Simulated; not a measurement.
The same substitution along the group B, Al, Ga, In.

Calculated with an electronic-structure code (gas phase, PBE0-D4/def2-TZVP geometries, no zero-point term in ΔE). CBS: MP2 limit from def2 TZ/QZ plus the TZ coupled-cluster correction, frozen cores. This one scheme is used for every species. def2 core potentials past Kr. For Ga, In outer-core shells are correlated without core-valence functions, which leaves a few kJ/mol of doubt a bond. Scalar relativity is left out up to krypton. One conformer a species, not always the lowest.

| reaction | HF/CBS(def2) (kJ/mol) | CCSD(T)/CBS(def2) (kJ/mol) |
| --- | --- | --- |
| `FBCF` + `N#CO` → `N#COCF` + `BF` | 42 | 54 |
| `F[CH2][AlH][F]` + `N#CO` → `N#COCF` + `[F][AlH2]` | 11 | 29 |
| `F[CH2][GaH][F]` + `N#CO` → `N#COCF` + `[F][GaH2]` | 9 | 31 |
| `F[CH2][InH][F]` + `N#CO` → `N#COCF` + `[F][InH2]` | -3 | 22 |

Largest T1 diagnostic: 0.016, for `[F][InH2]`.

Wall times of runs on species here: PBE0-D4/def2-TZVP vibrational analysis (9 runs), 2.1 s to 1.8 min each. They ran on 2 to 4 threads of various AMD EPYC and Arm Neoverse processors (where recorded). Some shared hosts; development build.
